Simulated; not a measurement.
Species: the caesium ion Cs4+. Configuration: [Kr] 4d8 5s2 5p3 6s2 (not the ground configuration). Method: scalar-relativistic Kohn-Sham, SOGGA, spin-unpolarised, spherical densities, finite nucleus; Fermi nuclear charge, rms radius 4.8041 fm; computed with a radial shooting solver on a logarithmic mesh with Libxc functionals.

Normalised radial functions P(r) = r R(r), r in bohr:

```
   r/bohr * 4p, o 4d (the largest magnitude, 1.29, reaches the edge; | marks zero, & curves that meet)
  0.00123                             &
 0.001641                             &
 0.002206                             &
 0.002966                             &
 0.003956                             &
 0.005318                             o*
  0.00715                             o*
 0.009613                             o *
  0.01282                             o *
  0.01724                             o   *
  0.02318                             o     *
  0.03091                             |o      *
  0.04156                             | o       *
  0.05588                             |   o      *
  0.07452                             |     o  *
   0.1002                             |   *     o
   0.1347                        *    |            o
   0.1811               *             |              o
   0.2416             *               |          o
   0.3248                        *    |o
   0.4366                o            |            *
   0.5824     o                       |                          *
    0.783    o                        |                          *
    1.053           o                 |               *
    1.404                    o        |     *
    1.888                          o  |*
    2.538                             &
    3.412                             &
    4.551                             &
    6.119                             &
    8.227                             &
```

4p: eigenvalue -232.11 eV, 2 radial nodes at r = 0.115, 0.354 bohr, <r> = 0.727 bohr, 90 % of the charge inside 1.06 bohr. 4d: eigenvalue -143.82 eV, 1 radial node at r = 0.332 bohr, <r> = 0.803 bohr, 90 % of the charge inside 1.20 bohr.

Timing: the calculation behind this took 0.27 s of wall time on one thread of Intel Xeon Platinum 8259CL. The host was shared with other jobs.
